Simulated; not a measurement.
The numbers below are computed, except where a source is named.
Task: Bk LXXXIV, configuration [Ne] 3s2 3p2. Code: a radial shooting solver on a logarithmic mesh with Libxc functionals. Model: Dirac Kohn-Sham, exchange-only PBE, spin-unpolarised, spherical densities, finite nucleus; open shells fill j = l - 1/2 first; Fermi nuclear charge, rms radius 5.82 fm (estimated from 0.836 A^(1/3) + 0.57 fm). Some entries of the table are withheld. Estimate them.

orbital,occ.,eigenvalue (hartree),<1/r> (bohr^-1),r(max) (bohr)
1s1/2,2,-5143.868,135.1,0.007360
2s1/2,2,-1213.703,34.96,0.04449
2p1/2,2,-1187.543,(1),0.03119
2p3/2,4,-999.7732,(2),0.04063
3s1/2,2,-488.9658,13.63,(3)
3p1/2,2,-479.3990,13.54,0.1113
3p3/2,0,-427.9453,10.66,0.1278

Result: 
(1) 2p1/2 <1/r> (bohr^-1): 34.92
(2) 2p3/2 <1/r> (bohr^-1): 24.53
(3) 3s1/2 r(max) (bohr): 0.1214

The calculation behind this needed 0.05 s (wall time) on one thread (processor not recorded).
